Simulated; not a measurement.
Reactions of BH₄NSSi, SMILES `NB1[SiH2]S1`.

Program: an electronic-structure code. Geometries: PBE0-D4/def2-TZVP. ΔE: electronic, gas phase. CCSD(T)/CBS is the MP2 limit (def2-TZVPP, def2-QZVPP) plus CCSD(T) − MP2 in def2-TZVPP, frozen cores. This one scheme is used for every species, atoms too. DFT in def2-TZVPP. Open shells (•) are unrestricted, without spin–orbit coupling. Spin–orbit coupling would lower the free atoms: a little for B, S, Si. One conformer a species, not always the lowest.

```
                                  reaction  CCSD/CBS(def2) (kJ/mol)  ωB97X-V (kJ/mol)  CCSD(T)/def2-SVP (kJ/mol)  CCSD(T)/CBS(def2) (kJ/mol)
 `NB1[SiH2]S1` → B• + 4 H• + N• + S• + Si•                     2726              2813                       2585                        2778
   `NB1[SiH2]S1` + H₂ → `B1[SiH2]S1` + NH₃                       80                88                         94                          83
 `NB1[SiH2]S1` + CH₄ → `CB1[SiH2]S1` + NH₃                      101               106                        116                         100
`NB1[SiH2]S1` + HCl → `ClB1[SiH2]S1` + NH₃                       31                32                         33                          28
```

Largest T1 diagnostic: 0.017, for `B1[SiH2]S1`.

Wall-clock times of runs on species here (2 to 9 atoms): CCSD(T)/def2-SVP single point (8 runs), 0.1 to 11 s each; PBE0-D4/def2-TZVP vibrational analysis (8 runs), 0.15 s to 8.1 min each. They ran on 2 to 4 threads of various AMD EPYC and Arm Neoverse processors (where recorded). Some hosts were shared, and the program was a development build.
